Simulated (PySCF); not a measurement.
Checking a proposed structure

A compound C₅H₈O₂ gives the data below (simulated from a calculation) and was assigned the structure `CO[C@@H]1CC=CO1`.

13C{1H} NMR (computed): δ 170.4 (C), 71.3 (CH2), 34.1 (CH2), 27.2 (CH2), 25.0 (CH2).

1H NMR (500 MHz, computed): δ 4.48 (m, 2H), 2.52 (dd, J = 8.0, 6.6 Hz, 2H), 1.74 (m, 2H), 1.60 (m, 2H).

- GFN2-xTB geometry
- J couplings at B3LYP/pcJ-1 (without the spin–dipole term)
- PBE0/pcSseg-1 with gauge-including orbitals
- program: PySCF
- equivalent nuclei averaged, one computed conformer, no solvent model, relativity neglected

Scale: 1H (σ = 31.72 ppm), 13C (σ = 186.93 ppm) vs TMS (reference shieldings calculated alike).

Task: Compare with the shifts computed for the proposed structure, pairing carbons in order of shift.

Result: Structure with atom numbers: `[CH3:1][O:2][C@@H:3]1[CH2:4][CH:5]=[CH:6][O:7]1`. Each H is labelled by its parent atom.

| atom | computed for proposal | given list | difference |
| --- | --- | --- | --- |
| C6 | 152.3 | 170.4 | -18.1 |
| C3 | 109.7 | 71.3 | +38.4 |
| C5 | 103.9 | 34.1 | +69.8 |
| C1 | 57.2 | 27.2 | +30.0 |
| C4 | 42.3 | 25.0 | +17.3 |

The rms difference is 39.7 ppm and the largest +69.8 ppm at C5 (β carbon of an enol-ether or enamine type C=C). The carbon types in order of shift don't match either: CH, CH, CH, CH3, CH2 for the proposal against C, CH2, CH2, CH2, CH2 in the data. The proposal doesn't fit.

Task: Which isomer fits?

Result: SMILES O=C1CCCCO1.

1. Carbon types of the structure: 1 × C, 4 × CH2, which accounts for all hydrogens.
2. δC 170.4: ester carbonyl carbon; it is a carbonyl in resonance with an O or N lone pair, the region of acids, esters and amides.
3. δC 71.3: sp3 CH2 bonded to O; deshielded by the electronegative neighbour.
4. δC 34.1: sp3 CH2 α to a carbonyl; the adjacent C=O deshields it moderately.
5. δC 27.2, 25.0: sp3 CH2 in a ring; a saturated carbon with 2 carbon neighbours and no heteroatom attached.

Other isomers checked: O[C@H]1C=CCOC1 (rms 45.8 ppm).

The data come from this structure; uniqueness wasn't tested.

Splittings below 1 Hz are ignored in the labels, and close J values are merged. Couplings among chemically equivalent protons are left out too, so labels in AA′BB′ or AA′XX′ sets are apparent multiplicities. Unscaled 3J(H,H) at this level run about 10 % above measured values. Shifts are as computed. Against solution values, carbons near 30 ppm lie about +3 ppm off and those near 130 ppm about +5 ppm. Of 1211 compounds with measured shifts, 218 miss one by over three times the rms of a fit or turn the order of signals round; such compounds aren't used in these exercises.

Wall times with 15 atoms in the input: PBE0/pcSseg-1 NMR shielding (3 runs), 15 to 31 s each; B3LYP/pcJ-1 indirect spin-spin coupling, 48 s. They ran on one thread (processor not recorded). This isn't a like-for-like benchmark.
